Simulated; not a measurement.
Name a neutral molecule of Al, B, C, Si and H with HOMO energy (PBE/def2-TZVPP) between -5.20 and -4.90 eV and HOMO energy (B3LYP/def2-TZVPP) between -5.95 and -5.65 eV (PBE0-D4/def2-TZVP geometry).

`CB1[BH][AlH][SiH2]1` (-5.09 eV, -5.78 eV); `[BH]1C[SiH2][AlH]1` (-5.14 eV, -5.84 eV); `C[Si]1([SiH3])[BH][AlH]1` (-5.12 eV, -5.68 eV). Other molecules can fit too; these were computed, each in one conformer that needn't be the lowest.

B3LYP here is the variant with VWN-RPA as its local correlation; programs differ in this.

Wall times of runs on species here: PBE0-D4/def2-TZVP vibrational analysis (3 runs), 2.5 to 2.8 min each. They ran on 2 to 4 threads of AMD EPYC 7B13 or Arm Neoverse V2 (where recorded). Some shared hosts; development build.
